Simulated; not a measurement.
Reaction (substitution at a C–F bond): `NC(F)[SiH3]` + H₂Se → `NC([SiH3])[SeH]` + H–F

Program: an electronic-structure code. Geometries: PBE0-D4/def2-TZVP. ΔE: electronic, gas phase. CBS: MP2 limit from def2 TZ/QZ plus the TZ coupled-cluster correction, frozen cores. This one scheme is used for every species. DFT in def2-TZVPP. B3LYP here is the variant with VWN-RPA as its local correlation; programs differ in this. For Se outer-core shells are correlated without core-valence functions, which leaves a few kJ/mol of doubt a bond. Scalar relativity is left out up to krypton. One conformer a species, not always the lowest.

```
             level  ΔE (kJ/mol)  difference from CCSD(T)/CBS
            PBE-D4         -3.6                         13.4
         r2SCAN-D4          3.2                         20.2
           PBE0-D4         -6.1                         10.9
           ωB97X-V          5.9                         22.9
           ωB97M-V          1.4                         18.4
            B2PLYP          1.0                         18.0
               PBE          4.3                         21.3
            r2SCAN          5.0                         22.0
              PBE0          0.7                         17.7
             B3LYP         14.0                         31.0
     HF/def2-TZVPP         19.9                         36.9
SCS-MP2/def2-TZVPP        -15.7                          1.3
CCSD(T)/def2-TZVPP        -12.3                          4.7
    MP2/def2-QZVPP        -29.2                        -12.2
SCS-MP2/def2-QZVPP        -18.5                         -1.5
      HF/CBS(def2)         19.4                         36.4
       CCSD(T)/CBS        -17.0                            0
```

Largest T1 diagnostic among the species: 0.012.

The D4 term adds −13.0 kJ/mol with B3LYP and −6.9 kJ/mol with PBE0; it sums over pairs of atoms, weighted by their polarisabilities, and B3LYP, whose exchange is more repulsive, gets the larger term. In def2-TZVPP, CCSD(T) changes the Hartree–Fock value by −32.2 kJ/mol (the triples alone add −4.2 kJ/mol) and MP2 changes it by −46.2 kJ/mol.

CCSD(T)/CBS has its own doubt, a few kJ/mol and more with outer-core shells, so smaller differences from it don't rank the levels.

Wall-clock times of runs on species here (2 to 11 atoms): PBE-D4/def2-TZVPP single point (4 runs), 0.2 to 3.3 s each on 2 to 4 threads; B97M-V/def2-TZVPP single point (3 runs), 0.45 to 12 s each on 2 threads; CCSD(T)/def2-QZVPP single point (2 runs), 0.75 to 7.5 s each on 2 threads; wB97X-V/def2-TZVPP single point (4 runs), 0.4 to 11 s each on 2 to 4 threads; PBE0-D4/def2-TZVP relaxation (4 runs), 0.76 to 51 s each on 2 to 4 threads; CCSD(T)/def2-TZVPP single point (4 runs), 0.25 s to 3 min each on 2 to 4 threads. They ran on AMD EPYC 7R13 or Arm Neoverse V1 (where recorded). Some hosts were shared, and the program was a development build.
